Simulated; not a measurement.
Reactions of H4O3Sn, SMILES `[OH][SnH]([OH])[OH]`.

Isolated molecules relaxed with PBE0-D4/def2-TZVP; ΔE leaves out vibrations. CBS: MP2 limit from def2 TZ/QZ plus the TZ coupled-cluster correction, frozen cores. Functionals use def2-TZVPP. Elements past krypton have def2 core potentials. For Nb, Sn outer-core shells are correlated without core-valence functions, which leaves a few kJ/mol of doubt a bond. One conformer a species, not always the lowest.

| reaction | B2PLYP (kcal/mol) | r2SCAN-D4 (kcal/mol) | HF/CBS(def2) (kcal/mol) | CCSD/CBS(def2) (kcal/mol) | CCSD(T)/CBS(def2) (kcal/mol) |
| --- | --- | --- | --- | --- | --- |
| `[OH][SnH]([OH])[OH]` + `N=CBN` → `[OH][SnH2][OH]` + `N=C(O)BN` | 4.1 | 1.6 | 4.9 | 6.4 | 6.3 |
| `[OH][SnH]([OH])[OH]` + `[F][Nb](=[S])([Cl])[Cl]` → `[OH][SnH]([OH])[Cl]` + `[OH][Nb]([F])(=[S])[Cl]` | -11.6 | -13.1 | -15.5 | -12.5 | -11.5 |
| `[OH][SnH]([OH])[OH]` + `BC1[SiH2]S1` → `[BH2][SnH]([OH])[OH]` + `OC1[SiH2]S1` | 41.7 | 42.3 | 39.3 | 42.1 | 42.8 |
| `[OH][SnH]([OH])[OH]` + `C[O][SnH]([CH3])[NH2]` → `C[O][SnH]([OH])[OH]` + `[CH3][SnH]([NH2])[OH]` | 0.2 | 0.2 | 0.1 | 0.1 | 0.1 |
| `[OH][SnH]([OH])[OH]` + `P[SiH2][AlH][Cl]` → `[OH][Sn]([OH])([OH])[Cl]` + `[AlH2][SiH2]P` | 21.6 | 21.8 | 20.1 | 21.4 | 21.3 |
| `[OH][SnH]([OH])[OH]` + `C=CCCCl` → `[OH][SnH]([OH])[Cl]` + `C=CCCO` | -9.2 | -10.8 | -12.1 | -9.3 | -8.9 |

Largest T1 diagnostic: 0.023, for `[OH][Nb]([F])(=[S])[Cl]`.

Wall times of runs on species here (5 to 14 atoms): PBE0-D4/def2-TZVPP single point (18 runs), 1.1 to 4.2 s each on 2 to 4 threads, plus one NVIDIA H100 GPU for one of the runs; PBE0-D4/def2-TZVP vibrational analysis (14 runs), 40 s to 2.8 min each on 2 to 4 threads. They ran on various AMD EPYC, Arm Neoverse and Intel Xeon processors (where recorded). Some hosts and some GPUs were shared, and the program was a development build.
